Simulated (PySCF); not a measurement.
Ionisation energy of Po³⁸⁺ by level of theory

Po³⁸⁺ [Kr] 4d10 → Po³⁹⁺ [Kr] 4d9 [4d3/2^4 4d5/2^5, M_J = 5/2], as a difference of total energies. Calculation: PySCF 2.14, in an uncontracted even-tempered set (16 s from 4.3 bohr⁻², ratio 2.8; 14 p from 5.6 bohr⁻², ratio 2.8; 9 d from 5.6 bohr⁻², ratio 2.8; 3 f from 26 bohr⁻², ratio 3); the two-component X2C-1e Hamiltonian. Correlated levels: [Ar] 3d10 frozen; the 90 highest virtual spinors dropped. "Screened" scales the spin-orbit matrix elements by Boettger's factors to mimic the two-electron term; Breit and QED terms are absent.

| method | ionisation energy (eV) |
| --- | --- |
| GHF (spin-free) | 1877.3 |
| GMP2 (spin-free) | 1877.7 |
| GHF (screened spin-orbit) | 1863.0 |
| GMP2 (screened spin-orbit) | 1863.4 |

Breit and QED terms and the two-electron picture change are absent.

The spin-free rows lack the spin-orbit shift.

For comparison: 1865 ± 4 eV (theoretical estimate listed by NIST; NIST Atomic Spectra Database, ionization energies).
